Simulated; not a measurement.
Program: an electronic-structure code.

Input:

```yaml
crystal:
  periodic: [false, false, false]
  atoms:
    - { symbol: C, position_ang: [-0.324492, -2.083518, -0.858196] }
    - { symbol: B, position_ang: [-0.7964, -1.358849, 0.44129] }
    - { symbol: Si, position_ang: [0.157724, 0.286198, 1.123501] }
    - { symbol: F, position_ang: [-0.624746, 0.953801, 2.430153] }
    - { symbol: C, position_ang: [0.291044, 1.621711, -0.22578] }
    - { symbol: O, position_ang: [1.224372, 2.602689, 0.220943] }
    - { symbol: H, position_ang: [-1.025827, -1.702438, -1.637089] }
    - { symbol: H, position_ang: [-0.4801, -3.175486, -0.846454] }
    - { symbol: H, position_ang: [0.692821, -1.854163, -1.213128] }
    - { symbol: H, position_ang: [-1.781029, -1.773076, 1.007658] }
    - { symbol: H, position_ang: [1.542542, -0.064153, 1.583786] }
    - { symbol: H, position_ang: [0.60962, 1.136061, -1.174546] }
    - { symbol: H, position_ang: [-0.71744, 2.047973, -0.409638] }
    - { symbol: H, position_ang: [1.219011, 3.334149, -0.413601] }
basis:
  gaussian: { orbitals: cc-pVDZ }
hamiltonian:
  xc: b3lyp
  dispersion: d4
neb:
  order_check: false
  images: 5
  f_tol: 0.05
  max_iterations: 8
  final_atoms:
    - { symbol: C, position_ang: [-0.65171526, -1.78854604, -1.10670384] }
    - { symbol: B, position_ang: [0.16710155, -0.79275036, -0.16778361] }
    - { symbol: Si, position_ang: [-0.31104716, 0.25210257, 1.79278045] }
    - { symbol: F, position_ang: [-1.59141081, 0.74998241, 2.72612051] }
    - { symbol: C, position_ang: [-0.29506416, 0.65744246, 0.04809615] }
    - { symbol: O, position_ang: [1.06403035, 2.34540205, -0.72388341] }
    - { symbol: H, position_ang: [-1.53686858, -1.28822802, -1.54538912] }
    - { symbol: H, position_ang: [-1.01330192, -2.647177, -0.51417978] }
    - { symbol: H, position_ang: [-0.05021951, -2.21266412, -1.93476381] }
    - { symbol: H, position_ang: [1.17636777, -1.20669983, 0.41265639] }
    - { symbol: H, position_ang: [0.97394975, 0.4924507, 2.53635402] }
    - { symbol: H, position_ang: [1.38868446, 2.51355412, 0.17546811] }
    - { symbol: H, position_ang: [-1.15014953, 1.03467097, -0.53111357] }
    - { symbol: H, position_ang: [1.81674305, 1.86135908, -1.13875949] }
  initial_path:
    images:
      - { positions_ang: [[-0.324492, -2.083518, -0.858196], [-0.7964, -1.358849, 0.44129], [0.157724, 0.286198, 1.123501], [-0.624746, 0.953801, 2.430153], [0.291044, 1.621711, -0.22578], [1.224372, 2.602689, 0.220943], [-1.025827, -1.702438, -1.637089], [-0.4801, -3.175486, -0.846454], [0.692821, -1.854163, -1.213128], [-1.781029, -1.773076, 1.007658], [1.542542, -0.064153, 1.583786], [0.60962, 1.136061, -1.174546], [-0.71744, 2.047973, -0.409638], [1.219011, 3.334149, -0.413601]] }
      - { positions_ang: [[-0.417023, -2.02117503, -0.89658209], [-0.69755844, -1.4060211, 0.47881155], [0.13181845, 0.27871245, 1.11406564], [-0.74933849, 0.96868841, 2.30544857], [0.34356138, 1.52239339, -0.28537626], [1.1129987, 2.6031978, 0.15862999], [-1.13635909, -1.52200194, -1.57466616], [-0.64348665, -3.07687193, -0.93101881], [0.57387615, -1.81228858, -1.29189344], [-1.43752327, -1.95057124, 1.13784576], [1.47535639, -0.00204815, 1.69291167], [0.93476387, 1.27218109, -0.74382242], [-0.65889626, 1.85205773, -0.60215135], [1.15491026, 3.2646461, -0.53330365]] }
      - { positions_ang: [[-0.509554, -1.95883206, -0.93496818], [-0.59871689, -1.4531932, 0.5163331], [0.1059129, 0.27122689, 1.10463029], [-0.87393098, 0.98357583, 2.18074415], [0.39607875, 1.42307577, -0.34497253], [1.0016254, 2.6037066, 0.09631699], [-1.24689117, -1.34156587, -1.51224332], [-0.80687329, -2.97825786, -1.01558362], [0.4549313, -1.77041415, -1.37065889], [-1.09401755, -2.12806648, 1.26803351], [1.40817078, 0.06005669, 1.80203734], [1.25990774, 1.40830118, -0.31309884], [-0.60035251, 1.65614245, -0.79466471], [1.09080953, 3.19514321, -0.6530063]] }
      - { positions_ang: [[-0.602085, -1.89648908, -0.97335427], [-0.49987533, -1.5003653, 0.55385466], [0.08000734, 0.26374134, 1.09519493], [-0.99852347, 0.99846324, 2.05603972], [0.44859613, 1.32375816, -0.40456879], [0.8902521, 2.60421539, 0.03400398], [-1.35742326, -1.16112981, -1.44982048], [-0.97025994, -2.87964379, -1.10014843], [0.33598644, -1.72853973, -1.44942433], [-0.75051182, -2.30556172, 1.39822127], [1.34098517, 0.12216154, 1.91116302], [1.58505161, 1.54442127, 0.11762474], [-0.54180877, 1.46022718, -0.98717806], [1.02670879, 3.12564031, -0.77270895]] }
      - { positions_ang: [[-0.61862842, -1.86050807, -1.01780413], [-0.2775497, -1.26449365, 0.31330857], [-0.05034416, 0.25986175, 1.32772344], [-1.19615258, 0.9156363, 2.27939998], [0.20070937, 1.10165292, -0.25368048], [0.94817819, 2.51794428, -0.21862515], [-1.41723837, -1.20349588, -1.48167669], [-0.98460727, -2.80215486, -0.90482554], [0.20725113, -1.88991452, -1.61120416], [-0.10821863, -1.93927442, 1.06969965], [1.21864003, 0.24559126, 2.11956002], [1.5195959, 1.86746555, 0.13690586], [-0.74458902, 1.31837511, -0.83515656], [1.29005354, 2.70421323, -0.8947258]] }
      - { positions_ang: [[-0.63517184, -1.82452705, -1.06225399], [-0.05522407, -1.02862201, 0.07276248], [-0.18069566, 0.25598216, 1.56025195], [-1.3937817, 0.83280936, 2.50276025], [-0.0471774, 0.87954769, -0.10279216], [1.00610427, 2.43167316, -0.47125428], [-1.47705348, -1.24586195, -1.51353291], [-0.9989546, -2.72466593, -0.70950266], [0.07851581, -2.05128932, -1.77298398], [0.53407457, -1.57298712, 0.74117802], [1.09629489, 0.36902098, 2.32795702], [1.45414018, 2.19050984, 0.15618699], [-0.94736927, 1.17652304, -0.68313507], [1.5533983, 2.28278616, -1.01674264]] }
      - { positions_ang: [[-0.65171526, -1.78854604, -1.10670384], [0.16710155, -0.79275036, -0.16778361], [-0.31104716, 0.25210257, 1.79278045], [-1.59141081, 0.74998241, 2.72612051], [-0.29506416, 0.65744246, 0.04809615], [1.06403035, 2.34540205, -0.72388341], [-1.53686858, -1.28822802, -1.54538912], [-1.01330192, -2.647177, -0.51417978], [-0.05021951, -2.21266412, -1.93476381], [1.17636777, -1.20669983, 0.41265639], [0.97394975, 0.4924507, 2.53635402], [1.38868446, 2.51355412, 0.17546811], [-1.15014953, 1.03467097, -0.53111357], [1.81674305, 1.86135908, -1.13875949]] }
  n_images: 5
```

Launched with:

```bash
$ dft run input.yaml --threads 2 --pin off --max-ram 3072MiB --backend cpu --events-out ev --progress --plain --runs-dir out
```

Task: Does this input run?

Result: The input was rejected before any iteration.

```
Error: YAML parse error: error: line 52 column 3: unknown field `n_images`, expected one of images, spring, climbing, order_check, relax_end_points, f_tol, exx_force_gate, max_iterations, max_displacement, density_extrapolation, optimiser, initial_path, freeze_fraction, magnetization_jump, magnetization_bend, levels_near_fermi, parallel_images, constraints, final_atoms
  --> <input>:52:3
   |
50 |       - { positions_ang: [[-0.63517184, -1.82452705, -1.06225399], …
51 |       - { positions_ang: [[-0.65171526, -1.78854604, -1.10670384], …
52 |   n_images: 5
   |   ^ unknown field `n_images`, expected one of images, spring, climbing, order_check, relax_end_points, f_tol, exx_force_gate, max_iterations, max_displacement, density_extrapolation, optimiser, initial_path, freeze_fraction, magnetization_jump, magnetization_bend, levels_near_fermi, parallel_images, constraints, final_atoms
```

Run time: the B3LYP-D4/cc-pVDZ path search behind this (14 atoms in its input) lasted 0.03 s of wall time on 2 threads of Arm Neoverse V1. The host was shared with other jobs. The program was a development build.
